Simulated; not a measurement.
Species: Pa27+. Configuration: [Kr] 4d10 4f14 5s2 5p2.

Calculated with a radial shooting solver on a logarithmic mesh with Libxc functionals: scalar-relativistic Kohn-Sham, BLYP, spin-polarised, spherical densities, finite nucleus; open shells are filled with parallel spins first (spin-orbit coupling, left out, can overturn this in heavy ions); Fermi nuclear charge, rms radius 5.6995 fm.

Energy parts (eV):
total: -731635.88
kinetic: 856832.69
electron-nucleus: -1801844.18
Hartree: 225247.92
exchange-correlation: -11872.32

Orbitals (lengths in bohr, moments of r in powers of bohr; <r^-3> diverges for s and p1/2; r(max) is where P^2 peaks):
orbital  occ.  eigenvalue (eV)    r(max)       <r^4>  <r^-3>
1s up       1        -113631.4  0.008290   2.077e-07       -
1s down     1        -113630.7  0.008290   2.077e-07       -
2s up       1        -21747.79   0.04912  0.00002856       -
2s down     1        -21747.45   0.04912  0.00002856       -
2p up       3        -18268.98   0.04183  0.00002568   45390
2p down     3        -18268.46   0.04183  0.00002568   45380
3s up       1        -5993.359    0.1389    0.001005       -
3s down     1        -5992.951    0.1389    0.001005       -
3p up       3        -5023.588    0.1413    0.001186   10990
3p down     3        -5023.135    0.1413    0.001186   10990
3d up       5        -4167.345    0.1153   0.0009116    1235
3d down     5        -4166.902    0.1154   0.0009115    1235
4s up       1        -2021.708    0.3086     0.01995       -
4s down     1        -2020.944    0.3086     0.01992       -
4p up       3        -1701.874    0.3287     0.02711    2923
4p down     3        -1701.037    0.3288     0.02703    2924
4d up       5        -1375.318    0.3310     0.03308   301.6
4d down     5        -1374.354    0.3310     0.03290   302.0
4f up       7        -1028.700    0.2864     0.03490   68.43
4f down     7        -1027.659    0.2863     0.03453   68.60
5s up       1        -922.6291    0.6216      0.2706       -
5s down     1        -917.7666    0.6202      0.2699       -
5p up       2        -808.9010    0.6754      0.3770   889.1
5p down     0        -803.7198    0.6743      0.3785   891.8

The highest occupied level is 5p up at -808.90 eV. The density falls to 0.001 e/bohr^3 at r = 1.47 bohr.

Run time: the run behind this needed 0.23 s of wall time on one thread (processor not recorded).
